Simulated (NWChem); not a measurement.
# C2H6Al2Cl4; SMILES of its parts [CH3][Al]([Cl])[Cl].[CH3][Al]([Cl])[Cl]

```xyz
14

Al     0.0000     1.2769     0.0000
Al     0.0000    -1.2768     0.0000
C     -0.1134     0.0000     1.6638
H      0.4303     0.8471     2.1281
H      0.4310    -0.8467     2.1279
H     -1.1425    -0.0004     2.0511
Cl     1.8140     2.3501     0.0220
Cl    -1.8141     2.3498    -0.0220
C      0.1137     0.0000    -1.6637
H     -0.4307    -0.8467    -2.1280
H      1.1428    -0.0004    -2.0509
H     -0.4299     0.8471    -2.1281
Cl     1.8140    -2.3501     0.0219
Cl    -1.8141    -2.3498    -0.0219
```
Atoms are numbered in this order, from 1.

All runs: NWChem. Pople sets run with spherical d functions. Geometry: optimised at PBE0/def2-SVP. Not confirmed as a minimum by frequencies. Ions are spin-unrestricted doublets at the neutral geometry; other ion states weren't tried.

Q: What does the run give for PBE/6-31G*? Quantities: −ε(HOMO) (eV).

A: 
```yaml
"−ε(HOMO) (eV)": 7.72
```
